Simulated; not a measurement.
Ds32+, configuration [Kr] 4d10 4f14 5s2 5p(1/2: 2, 3/2: 3) 5d10 5f(5/2: 1, 7/2: 0) (not the ground configuration).

Method: Dirac Kohn-Sham, PBE, spin-unpolarised, spherical densities, finite nucleus; Fermi nuclear charge, rms radius 6.05 fm (estimated from 0.836 A^(1/3) + 0.57 fm); computed with a radial shooting solver on a logarithmic mesh with Libxc functionals.

Energy parts (eV):
| part | energy |
|---|---|
| total | -1214100.57 |
| kinetic | 1702577.23 |
| electron-nucleus | -3257695.06 |
| Hartree | 358345.28 |
| exchange-correlation | -17328.02 |

Orbitals (lengths in bohr, moments of r in powers of bohr; r(90%) holds 90 % of the orbital's charge):
orbital  occ.  eigenvalue (eV)      <r>  r(90%)  small-component weight
1s1/2       2        -183149.0  0.01017  0.0193                1.96e-01
2s1/2       2        -37633.78  0.04172  0.0673                4.83e-02
2p1/2       2        -36676.63  0.03253  0.0569                4.89e-02
2p3/2       4        -26891.76  0.04556  0.0743                3.74e-02
3s1/2       2        -10719.91   0.1102   0.164                1.70e-02
3p1/2       2        -10250.61   0.1020   0.156                1.70e-02
3p3/2       4        -7892.431   0.1252   0.188                1.36e-02
3d3/2       4        -7153.005   0.1068   0.166                1.35e-02
3d5/2       6        -6740.501   0.1131   0.174                1.28e-02
4s1/2       2        -3680.628   0.2359   0.338                6.62e-03
4p1/2       2        -3452.111   0.2314   0.336                6.55e-03
4p3/2       4        -2778.241   0.2732   0.394                5.25e-03
4d3/2       4        -2421.229   0.2644   0.390                5.02e-03
4d5/2       6        -2309.414   0.2755   0.405                4.75e-03
4f5/2       6        -1843.308   0.2540   0.386                4.41e-03
4f7/2       8        -1810.241   0.2591   0.393                4.30e-03
5s1/2       2        -1573.104   0.4568   0.640                2.64e-03
5p1/2       2        -1469.600   0.4622   0.651                2.55e-03
5p3/2       3        -1259.820   0.5309   0.744                2.10e-03
5d3/2       4        -1103.284   0.5474   0.777                1.92e-03
5d5/2       6        -1069.523   0.5649   0.800                1.84e-03
5f5/2       1        -877.4360   0.5916   0.855                1.57e-03
5f7/2       0        -868.3991   0.5991   0.865                1.54e-03

The highest occupied level is 5f5/2 at -877.44 eV. Summed over all electrons, <r^2> = 8.576 bohr^2, which gives a Langevin (diamagnetic) susceptibility term of -6.79 x 10^-6 cm^3/mol. The electron density at the nucleus is 2.916e+07 e/bohr^3. The density falls to 0.001 e/bohr^3 at r = 1.39 bohr.

The calculation behind this took 0.13 s of wall time on one thread (processor not recorded).
